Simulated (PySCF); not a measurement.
B(F)3(OMe2) (C2H6BF3O), SMILES COC.FB(F)F (of its parts, which are bonded in the computed structure), neutral, multiplicity 1. Atoms are numbered in the order given.

```xyz
13

B     -0.8406    -0.0212     0.0000
F     -0.8363    -1.3790     0.0000
F     -1.2631     0.5543     1.1480
F     -1.2631     0.5543    -1.1480
C      1.5004     0.0099     1.1974
O      0.8110     0.3523     0.0000
C      1.5004     0.0099    -1.1974
H      1.6485    -1.0798     1.2539
H      0.8707     0.3484     2.0262
H      2.4673     0.5322     1.2132
H      2.4673     0.5322    -1.2132
H      1.6485    -1.0798    -1.2539
H      0.8707     0.3484    -2.0262
```

The structure is a stationary point at PBE0-D3(BJ)/def2-SVP. The isomer is the one that the SMILES or the coordinates give; other isomers of the formula were not compared.

Calculation: PySCF with PBE0-D3(BJ)/def2-SVP.

Frequencies are harmonic and unscaled.

```
mode  ν (cm⁻¹)  IR (km/mol)  moving atoms (share of kinetic energy)
----  --------  -----------  --------------------------------------
1           55          0.4                  C 43 %, F 35 %, H 22 %
2          134          2.0          H 45 %, F 29 %, C 13 %, O 11 %
3          185          0.0                                  H 91 %
4          227          2.5                  H 67 %, F 21 %, C 10 %
5          231          0.0                  F 49 %, C 26 %, H 21 %
6          280          9.6   F 34 %, C 34 %, H 13 %, O 10 %, B 9 %
7          332          4.9          F 52 %, C 24 %, O 14 %, H 10 %
8          368          6.5                  F 42 %, O 39 %, H 13 %
9          470         22.8                  O 34 %, H 31 %, C 27 %
10         501         12.7                   F 76 %, O 12 %, B 9 %
11         504          0.9                           F 82 %, B 9 %
12         632        312.9                          B 58 %, F 40 %
13         843        204.1                  F 70 %, B 15 %, C 11 %
14         971         13.1           C 43 %, O 23 %, H 20 %, F 9 %
15        1111         33.3                  H 54 %, C 31 %, O 14 %
16        1157          2.4                          H 81 %, C 19 %
17        1207          2.7                  H 71 %, C 18 %, O 11 %
18        1207         37.5                  O 40 %, C 29 %, H 28 %
19        1279         12.9                  H 56 %, C 24 %, O 18 %
20        1312        330.3                          B 75 %, F 22 %
21        1342        376.7                          B 72 %, F 19 %
22        1438          7.0                                  H 86 %
23        1454         10.6                                  H 96 %
24        1457          3.8                           H 90 %, C 9 %
25        1471          6.8                                  H 96 %
26        1481         17.9                                  H 92 %
27        1488         27.5                                  H 94 %
28        3064         14.7                                  H 97 %
29        3068         26.8                                  H 97 %
30        3169         23.7                          H 90 %, C 10 %
31        3172          0.0                          H 90 %, C 10 %
32        3231          0.3                          H 90 %, C 10 %
33        3231          0.0                          H 90 %, C 10 %
```
